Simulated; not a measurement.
Task: Name a neutral molecule of B, C, N and H with HOMO energy (ωB97M-V/def2-TZVPP) between -9.00 and -8.70 eV and LUMO energy (B3LYP/def2-TZVPP) between -1.95 and -1.65 eV (PBE0-D4/def2-TZVP geometry).

Result: `BC(C)N=C=C` (-8.76 eV, -1.83 eV); `BCN=C=C` (-8.80 eV, -1.87 eV). Other molecules can fit too; these were computed, each in one conformer that needn't be the lowest.

B3LYP here is the variant with VWN-RPA as its local correlation; programs differ in this.

Wall-clock time of a run on species here: PBE0-D4/def2-TZVP vibrational analysis, 3 min. It ran on 2 threads of Arm Neoverse V2. Shared host; development build.
